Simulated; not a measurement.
Reactions of `CO[CH2][AlH][GaH2]`.

Gas-phase electronic energies from the program, PBE0-D4/def2-TZVP geometries. CBS: MP2 limit from def2 TZ/QZ plus the TZ coupled-cluster correction, frozen cores. This one scheme is used for every species. DFT in def2-TZVPP. For Ga outer-core shells are correlated without core-valence functions, which leaves a few kJ/mol of doubt a bond. Scalar relativity is left out up to krypton. Each species was taken in one conformer, which may not be the lowest. Close contacts that the SMILES don't draw, and that count in the energies: Ga···O 2.22 Å in `CO[CH2][AlH][GaH2]`; Ga···S 2.53 Å in `S[PH][GaH2]`.

```
                                                                    reaction  ωB97X-V (kJ/mol)  PBE0-D4 (kJ/mol)
           `CO[CH2][AlH][GaH2]` + `OPS` → `S[PH][GaH2]` + `CO[CH2][AlH][OH]`              -137              -141
 `CO[CH2][AlH][GaH2]` + `[NH2][GaH2]` → `[NH2][AlH][GaH2]` + `CO[CH2][GaH2]`               -10                -9
            `CO[CH2][AlH][GaH2]` + `BO` → `CO[CH2][AlH][OH]` + `[BH2][GaH2]`                64                73
`CO[CH2][AlH][GaH2]` + `OCC(F)(F)F` → `FC(F)(F)C[O][GaH2]` + `CO[CH2][AlH2]`               -32               -16
```

Give the CCSD(T)/CBS values in the same order. (Estimate.)

The calculation gave: -147, -8, 64, -26 kJ/mol.

Largest T1 diagnostic: 0.014, for `[NH2][GaH2]`.

Wall-clock times of runs on species here: PBE0-D4/def2-TZVP vibrational analysis (12 runs), 11 s to 4.6 min each. They ran on 2 to 4 threads of various AMD EPYC, Arm Neoverse and Intel Xeon processors (where recorded), plus one NVIDIA H100 GPU for one of the runs. Some shared hosts and GPUs; development build.
